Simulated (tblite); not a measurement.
All values are computed: GFN2-xTB (tblite) harmonic vibrations without scaling, gas phase. Errors from tens to a few hundred cm⁻¹ against measured bands are possible. Modes of hydrogen on phosphorus and silicon can be 10 to 20 % off. One conformer each. Thermal functions are those of the rigid rotor and harmonic oscillator, without mixing of conformers.

**Question.** Order these by their zero-point energy, highest first (kJ/mol).
A. `c1ccc2[nH]ncc2c1`
B. `C[C@@H]1CP(C)[C@@H]1[SiH3]`
C. `COc1nnc(C)cc1F`
D. `Cc1cpcnc1[SiH3]`
E. `CC[C@@H]1C[Si@@](C)(P)O[SiH2]1`
F. `C[C@@H]1COC1=S`
G. `CC/C(=C/C(F)(F)F)C(=O)F`

**Answer.** E (491.2), B (422.0), C (325.7), A (300.8), G (294.6), D (290.8), F (242.1).

```tsv
SMILES	atoms	mass (u)	symmetry number	modes under 300 cm⁻¹	ZPE (kJ/mol)	S translation (J/(mol K))	S rotation	S vibration	S	Cp
CC[C@@H]1C[Si@@](C)(P)O[SiH2]1	24	178.04	1	11	491.2	173.5	129.3	194.1	496.9	217.7
C[C@@H]1CP(C)[C@@H]1[SiH3]	20	132.05	1	8	422.0	169.8	120.8	112.1	402.7	167.8
COc1nnc(C)cc1F	17	142.05	1	7	325.7	170.7	123.6	109.9	404.2	153.8
c1ccc2[nH]ncc2c1	15	118.05	1	2	300.8	168.4	117.6	45.1	331.0	116.8
CC/C(=C/C(F)(F)F)C(=O)F	17	170.04	1	9	294.6	172.9	126.9	154.3	454.2	174.9
Cc1cpcnc1[SiH3]	16	141.02	1	6	290.8	170.6	122.8	106.4	399.8	153.8
C[C@@H]1COC1=S	12	102.01	1	3	242.1	166.5	113.6	50.6	330.8	97.6
```

Entropies and Cp are for 298.15 K and 1 bar.

Cost: 5 of the runs behind this (GFN2-xTB harmonic vibrations; inputs of 12 to 24 atoms) took 0.27 to 1.7 s of wall time each (median 0.83 s), on one thread of various Arm Neoverse and Intel Xeon processors. The hosts were shared with other jobs.
